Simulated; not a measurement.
A search over several starts for the lowest SCF solution of InCNCl2⁺, that is InCl2(CN) with one electron fewer at the given spin, in a small basis.

```yaml
crystal:
  periodic: [false, false, false]
  atoms:
    - {symbol: In, position_ang: [0.298501, 0.518153, 0.004714]}
    - {symbol: Cl, position_ang: [2.613162, 0.549147, 0.056595]}
    - {symbol: Cl, position_ang: [-0.828891, 2.540452, -0.017159]}
    - {symbol: C, position_ang: [-0.752133, -1.300927, -0.018889]}
    - {symbol: N, position_ang: [-1.330649, -2.306824, -0.025262]}
basis:
  gaussian: {orbitals: def2-SVP}
total_charge: 1
magnetization: {spin_polarized: true, initial_magnetization: 1}
hamiltonian: {xc: pbe0, dispersion: d4}
output: {orbitals: {seedname: orbitals}}
```

```sh
$ dft run in.yaml --threads 4 --pin off --events-out ev --progress --plain --max-ram 3916MiB
```

It prints (some lines left out):

```
Functional definition: PBE0
943 factors; integrals over basis functions are off by at most 6.3e-4 eV
mean field evaluation 1: about -32708.0498 eV, gradient 3.6e1 eV
mean field evaluation 2: about -32609.6309 eV, gradient 1.1e2 eV
mean field evaluation 4: about -32714.8026 eV, gradient 8.8e0 eV
mean field evaluation 8: about -32715.1834 eV, gradient 6.6e-1 eV
mean field evaluation 16: about -32715.3221 eV, gradient 3.5e-2 eV
mean field evaluation 32: about -32715.3221 eV, gradient 2.7e-5 eV
mean field evaluation 64: about -32715.2998 eV, gradient 6.5e-1 eV
mean field evaluation 96: about -32715.3191 eV, gradient 3.8e-1 eV
mean field evaluation 128: about -32715.2889 eV, gradient 1.8e-1 eV
mean field -32715.33834555 eV, -1202.2665089462 hartree, gradient 2.4e-6 eV, S^2 0.755814; 20 other end points of the search recorded, 0 dependent functions left out
reference -32715.33837641 eV, -1202.2665100802 hartree; 34, 33 occupied and 56, 57 virtual orbitals, 943 factors
Total energy: -32715.45821458 eV, -1202.2709140516 hartree
```

Hardware: 4 threads of Arm Neoverse V2 on a shared host. Wall time 19 s.

Other converged states that the search met: 0.02 eV higher (⟨S²⟩ = 0.76).

In the def2 sets In takes a core potential; there is no spin–orbit coupling.
